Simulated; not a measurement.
The numbers below are computed, except where a source is named.
All-electron atom: Po III in [Hg] 6p2 (the NIST ground configuration). Level of theory: Dirac Kohn-Sham, PBE, spin-unpolarised, spherical densities, point nucleus; open shells are shared between the two j in proportion to 2j + 1 (a radial shooting solver on a logarithmic mesh with Libxc functionals).

X-ray form factor f0, the Fourier transform of the density (f0(0) = 82):

| sin(theta)/lambda (1/angstrom) | f0 (electrons) |
|---|---|
| 0.05 | 81.059 |
| 0.1 | 78.504 |
| 0.15 | 74.944 |
| 0.2 | 70.979 |
| 0.25 | 66.998 |
| 0.3 | 63.183 |
| 0.4 | 56.268 |
| 0.5 | 50.337 |
| 0.6 | 45.318 |
| 0.8 | 37.416 |
| 1 | 31.332 |
| 1.25 | 25.322 |
| 1.5 | 20.859 |
| 2 | 15.728 |

The calculation behind this took 0.26 s (wall time) on one thread (processor not recorded).
